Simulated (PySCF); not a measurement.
[Sm(NC)2]+ at several levels of theory

Computed with PySCF 2.14.0 (density fitting, no spin-orbit coupling) at the geometry relaxed with PBE0:

```xyz
5
[Sm(NC)2]+ (singlet in the valence; each metal's 4f electrons, 5 of them, lie in its core potential, out of spins and levels)
Sm    0.0000    0.0000   -0.5987
N     1.7665    0.0000    0.6237
C     2.7266    0.0000    1.3396
N    -1.7665    0.0000    0.6237
C    -2.7266    0.0000    1.3396
```

```tsv
level	basis	state	HOMO (eV)	gap (eV)	charge on Sm1 (e)	population of f-type functions on Sm1 (polarisation alone where 4f lies in the core)	dipole about the centre of mass (D)	largest force component (eV/Å)
PBE0	Sm lcecp-1-SVP with ECP51, N def2-SVP, C def2-SVP	singlet	-12.73	4.57	1.61	0.06	7.85	0.00
CAM-B3LYP	the same	singlet	-14.20	6.78	1.58	0.06	8.05	0.50
PBE0	Sm lcecp-1-TZVP with ECP51, N def2-TZVP, C def2-TZVP	singlet	-12.82	4.72	1.88	0.06	7.86	0.68
```

In the lcecp rows the 4f levels are missing from HOMO and gap, and the state counts the valence alone.

Charges are Mulliken's, which hang on the basis. The relaxation used the grid (50, 194), these runs (75, 302) or, all-electron (x2c bases, spin-free X2C Hamiltonian), (99, 590).

(1) What does revPBE with Sm lcecp-1-SVP with ECP51, N def2-SVP, C def2-SVP give here?

An lcecp potential fixes the number of 4f electrons, so in runs with it no electron can move into or out of that shell.

Answers

(1) state singlet, HOMO (eV) -11.15, gap (eV) 2.27, charge on Sm1 (e) 1.48, population of f-type functions on Sm1 (polarisation alone where 4f lies in the core) 0.06, dipole about the centre of mass (D) 7.44, largest force component (eV/Å) 1.28. Time: 3 s on 2 threads of Arm Neoverse V2, with other jobs on the host, from an already converged density.
